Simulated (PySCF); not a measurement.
[PySCF: NMR shieldings at PBE0/pcSseg-1/GIAO; geometry: GFN2-xTB; in vacuum; rapidly exchanging positions averaged; no relativistic terms; one conformer]

Referencing at the same level of theory: ¹H, ¹³C against TMS. Shifts are as computed. Against solution values, carbons near 30 ppm lie about +3 ppm off and those near 130 ppm about +5 ppm. Of 1211 compounds with measured shifts, 218 miss one by over three times the rms of a fit or turn the order of signals round; such compounds aren't used in these exercises. OH and NH positions are gas-phase values without hydrogen bonding to other molecules.

Q: Order these molecules by the shift of their most deshielded carbon, lowest δ first.
A. C=C/C=C(/F)C(=C)F
B. FC(F)C1C=CC=C1
C. CC[Si](C)(C)N([SiH3])[SiH3]
D. C#C[SiH2]O[SiH2][SiH2]O

A: C (12.6 ppm, sp3 CH2 bonded to Si), D (102.7 ppm, terminal alkyne carbon), B (143.1 ppm, alkene CH), A (168.9 ppm, fully substituted alkene carbon).

Q: Order these molecules by the shift of their most deshielded carbon-bound hydrogen, lowest δ first.
A. C#C[SiH2]O[SiH2][SiH2]O
B. CC[Si](C)(C)N([SiH3])[SiH3]
C. FC(F)C1C=CC=C1

A: B (1.08 ppm, hydrogen on a methyl carbon), A (2.01 ppm, hydrogen on a terminal alkyne carbon), C (6.88 ppm, hydrogen on an alkene CH).

Q: How many ¹³C and ¹H signals does each give (equivalence by symmetry and fast rotation, but not about amide C–N or C=N bonds)? `CC[Si](C)(C)N([SiH3])[SiH3]`, `C#C[SiH2]O[SiH2][SiH2]O`, `FC(F)C1C=CC=C1`, `C=C/C=C(/F)C(=C)F`

A: CC[Si](C)(C)N([SiH3])[SiH3]: 3 C, 4 H; C#C[SiH2]O[SiH2][SiH2]O: 2 C, 5 H; FC(F)C1C=CC=C1: 4 C, 4 H; C=C/C=C(/F)C(=C)F: 6 C, 6 H.

Time and hardware: 4 timed runs behind this (PBE0/pcSseg-1 NMR shielding; inputs of 14 to 25 atoms) took 19 s to 3.5 min of wall time each, on one thread of various Arm Neoverse and Intel Xeon processors (where recorded). Some hosts were shared with other jobs, which can slow a run.
